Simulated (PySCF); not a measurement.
**`Cc1ccccc1NN`, C7H10N2**

Molfile (atoms numbered from 1):
```
C7H10N2
     RDKit          3D

 19 19  0  0  0  0  0  0  0  0999 V2000
    0.7804    2.1505    0.0750 C   0  0  0  0  0  0  0  0  0  0  0  0
    0.7438    0.6500    0.0325 C   0  0  0  0  0  0  0  0  0  0  0  0
    1.9152   -0.0837    0.0337 C   0  0  0  0  0  0  0  0  0  0  0  0
    1.9081   -1.4696   -0.0051 C   0  0  0  0  0  0  0  0  0  0  0  0
    0.7000   -2.1381   -0.0463 C   0  0  0  0  0  0  0  0  0  0  0  0
   -0.4861   -1.4290   -0.0495 C   0  0  0  0  0  0  0  0  0  0  0  0
   -0.4852   -0.0339   -0.0106 C   0  0  0  0  0  0  0  0  0  0  0  0
   -1.6621    0.6719   -0.0146 N   0  0  0  0  0  0  0  0  0  0  0  0
   -2.9426    0.1128   -0.0537 N   0  0  0  0  0  0  0  0  0  0  0  0
    0.3016    2.5773   -0.8072 H   0  0  0  0  0  0  0  0  0  0  0  0
    0.2675    2.5287    0.9603 H   0  0  0  0  0  0  0  0  0  0  0  0
    1.8089    2.5004    0.1046 H   0  0  0  0  0  0  0  0  0  0  0  0
    2.8598    0.4412    0.0653 H   0  0  0  0  0  0  0  0  0  0  0  0
    2.8376   -2.0177   -0.0035 H   0  0  0  0  0  0  0  0  0  0  0  0
    0.6729   -3.2177   -0.0765 H   0  0  0  0  0  0  0  0  0  0  0  0
   -1.4227   -1.9677   -0.0831 H   0  0  0  0  0  0  0  0  0  0  0  0
   -1.6483    1.6760    0.0174 H   0  0  0  0  0  0  0  0  0  0  0  0
   -3.0940   -0.4950    0.7522 H   0  0  0  0  0  0  0  0  0  0  0  0
   -3.0646   -0.4471   -0.8984 H   0  0  0  0  0  0  0  0  0  0  0  0
  1  2  1  0
  2  3  2  0
  3  4  1  0
  4  5  2  0
  5  6  1  0
  6  7  2  0
  7  8  1  0
  8  9  1  0
  7  2  1  0
  1 10  1  0
  1 11  1  0
  1 12  1  0
  3 13  1  0
  4 14  1  0
  5 15  1  0
  6 16  1  0
  8 17  1  0
  9 18  1  0
  9 19  1  0
M  END
```

The calculation used PySCF, GIAO PBE0/pcSseg-1 magnetisability, rotational g tensor and spin-rotation constants, non-relativistic, gas phase. Geometry: GFN2-xTB.

Give the nuclear spin-rotation constants along the inertial axes (H = +C I·J) beside the isotropic shieldings.

Rotational constants 2.4904, 1.5215, 0.9550 GHz. A star marks the isotopologue with that one atom substituted, in its own axes.
| atom | isotope | Caa (kHz) | Cbb (kHz) | Ccc (kHz) | mean (kHz) | σ (ppm) |
| --- | --- | --- | --- | --- | --- | --- |
| N8 | 14N | 0.162 | 0.114 | 0.070 | 0.115 | 163.4 |
| N9 | 14N | 0.144 | 0.088 | 0.050 | 0.094 | 198.2 |
| H10 | 1H | -0.173 | -0.147 | -0.019 | -0.113 | 29.7 |
| H11 | 1H | -0.173 | -0.147 | -0.019 | -0.113 | 29.7 |
| H12 | 1H | -0.063 | -0.068 | -0.106 | -0.079 | 29.4 |
| H13 | 1H | 0.008 | 0.015 | -0.097 | -0.024 | 24.4 |
| H14 | 1H | 0.244 | -0.140 | -0.096 | 0.003 | 24.9 |
| H15 | 1H | -0.210 | 0.147 | -0.094 | -0.052 | 24.3 |
| H16 | 1H | -0.030 | 0.022 | -0.103 | -0.037 | 25.2 |
| H17 | 1H | -0.246 | 0.058 | -0.097 | -0.095 | 27.0 |
| H18 | 1H | -0.257 | -0.103 | -0.016 | -0.125 | 28.7 |
| H19 | 1H | -0.257 | -0.103 | -0.016 | -0.125 | 28.6 |
| C1 | 13C* | 0.368 | 0.197 | 0.143 | 0.236 | 167.7 |
| C2 | 13C* | 0.868 | 0.665 | 0.103 | 0.545 | 67.0 |
| C3 | 13C* | 1.026 | 0.632 | 0.131 | 0.596 | 50.9 |
| C4 | 13C* | 1.142 | 0.500 | 0.102 | 0.581 | 66.1 |
| C5 | 13C* | 0.904 | 0.730 | 0.102 | 0.579 | 53.5 |
| C6 | 13C* | 0.872 | 0.595 | 0.091 | 0.519 | 79.1 |
| C7 | 13C* | 1.209 | 0.608 | 0.142 | 0.653 | 36.1 |

For the geometry as given, no vibrational averaging.

Cost: the PySCF run behind this (19 atoms in its input) took 39 s (wall time) on one thread of Arm Neoverse V1, with a peak memory of 0.98 GiB. The host was shared, so the time is rough.
